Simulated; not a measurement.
Stepwise reaction of `C[O][GeH]([F])[F]` with water, as a gas-phase model of exchange steps in deposition or etching. ΔE in kJ/mol.

Isolated molecules relaxed with PBE0-D4/def2-TZVP; ΔE leaves out vibrations. CBS: MP2 limit from def2 TZ/QZ plus the TZ coupled-cluster correction, frozen cores. This one scheme is used for every species. DFT in def2-TZVPP. B3LYP here is the variant with VWN-RPA as its local correlation; programs differ in this. For Ge outer-core shells are correlated without core-valence functions, which leaves a few kJ/mol of doubt a bond. Scalar relativity is left out up to krypton. Each species was taken in one conformer, which may not be the lowest.

```csv
step,reaction,PBE-D4,B3LYP-D4,ωB97M-V,CCSD(T)/CBS
1,`C[O][GeH]([F])[F]` + H₂O → `C[O][GeH]([OH])[F]` + H–F,28.1,29.9,29.4,25.5
2,`C[O][GeH]([OH])[F]` + H₂O → `C[O][GeH]([OH])[OH]` + H–F,33.6,35.7,35.2,30.5
```

(1) By hand: ΔE of the 2 steps together at CCSD(T)/CBS.

## Answers

(1) (25.5) + (30.5) = 56.0 kJ/mol, or 28.0 kJ/mol a step.

In ΔE each step is higher than the one before. All are uphill at CCSD(T)/CBS. PBE-D4 differs from CCSD(T)/CBS by 2.6 to 3.1 kJ/mol a step. Isolated molecules leave out the surface, adducts and barriers. Largest T1 diagnostic: 0.012.

Wall-clock times of runs on species here (2 to 11 atoms): PBE-D4/def2-TZVPP single point (5 runs), 0.2 to 3.5 s each; PBE0-D4/def2-TZVP vibrational analysis (4 runs), 0.8 s to 3.4 min each. They ran on 2 to 4 threads of various AMD EPYC and Arm Neoverse processors (where recorded). Some hosts were shared, so the times are rough. The program was a development build.
